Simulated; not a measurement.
Reactions of ClGeH$_{3}$O$_{2}$, SMILES `[OH][GeH]([OH])[Cl]`.

Calculated with an electronic-structure code (gas phase, PBE0-D4/def2-TZVP geometries, no zero-point term in ΔE). CCSD(T)/CBS adds triple-zeta CCSD(T) − MP2 to the extrapolated MP2 energy (def2 sets, frozen cores). This one scheme is used for every species, atoms too. Open shells (•) are unrestricted, without spin–orbit coupling. Spin–orbit coupling would lower the free atoms: a little for Cl, O; clearly for Ge. For As, Ge, Se outer-core shells are correlated without core-valence functions, so the limit isn't a true one: a few kJ/mol of doubt a bond, and 10 to 20 or more in all where bonds break to atoms. Scalar relativity is left out up to krypton. Each species was taken in one conformer, which may not be the lowest.

Order these by ΔE at CCSD(T)/CBS, lowest first. (An estimate is asked.)
A. `[OH][GeH]([OH])[Cl]` + CH₃OH → `C[O][GeH]([OH])[Cl]` + H₂O
B. `[OH][GeH]([OH])[Cl]` + `C[Se]CO` → `[CH3][Ge]([OH])([OH])[Cl]` + `OC[SeH]`
C. `[OH][GeH]([OH])[Cl]` + `CNC(=N)O` → `C[NH][GeH]([OH])[Cl]` + `N=C(O)O`
D. `[OH][GeH]([OH])[Cl]` → `[OH][Ge][Cl]` + H₂O
E. `[OH][GeH]([OH])[Cl]` + CH₃OH → `C[O][GeH]([OH])[OH]` + HCl
F. `[OH][GeH]([OH])[Cl]` + `CF` → `[OH][GeH]([OH])[CH2]F` + HCl
G. `[OH][GeH]([OH])[Cl]` + `[SiH3][AsH2]` → `[OH][Ge]([OH])([SiH3])[Cl]` + `[AsH3]`
H. `[OH][GeH]([OH])[Cl]` → Cl• + Ge• + 3 H• + 2 O•

B (-45.3 kJ/mol), A (-4.2 kJ/mol), G (+9.0 kJ/mol), E (+34.2 kJ/mol), C (+49.5 kJ/mol), D (+73.6 kJ/mol), F (+110.3 kJ/mol), H (+2365.9 kJ/mol).

Largest T1 diagnostic: 0.014, for `[OH][Ge][Cl]`.

Wall-clock times of runs on species here (2 to 11 atoms): PBE0-D4/def2-TZVP relaxation (18 runs), 0.65 to 51 s each on 2 to 4 threads, plus one NVIDIA H100 GPU for one of the runs; PBE0-D4/def2-TZVP vibrational analysis (14 runs), 0.8 s to 3.6 min each on 2 to 4 threads. They ran on various AMD EPYC, Arm Neoverse and Intel Xeon processors (where recorded). Some hosts and some GPUs were shared, so the times are rough. The program was a development build.
